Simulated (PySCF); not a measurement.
**Fr⁵⁷⁺: ionisation energy**

Fr⁵⁷⁺ [Ar] 3d10 4s2 (1S) → Fr⁵⁸⁺ [Ar] 3d10 4s1 (2S), as a difference of total energies. Calculation: PySCF 2.14, in an uncontracted even-tempered set (18 s from 8.6 bohr⁻², ratio 2.5; 14 p from 11 bohr⁻², ratio 2.5; 7 d from 20 bohr⁻², ratio 2.5; 4 f from 49 bohr⁻², ratio 2.7; 4 g from 74 bohr⁻², ratio 2.7); the spin-free X2C one-electron Hamiltonian (Gaussian nucleus). Correlated levels: outer shells: [Ne] frozen; virtual orbitals above 40 to 60 times the deepest correlated orbital energy dropped. The calculations carry no spin-orbit coupling.

```csv
method,ionisation energy (eV)
UHF,3821.7
LDA,3831.5
PBE,3832.8
PBE0,3830.3
r2SCAN,3825.2
BP86,3831.6
r2SCAN0,3824.7
MP2 (outer shells),3824.7
SCS-MP2 (outer shells),3824.6
```

Problem. How much does correlation contribute at MP2 (outer shells)?

Solution. 3824.7 − (3821.7) = 3.0 eV, measured against UHF.

Breit and QED terms and the two-electron picture change are absent.

For comparison: 3828 ± 6 eV (theoretical estimate listed by NIST; NIST Atomic Spectra Database, ionization energies).
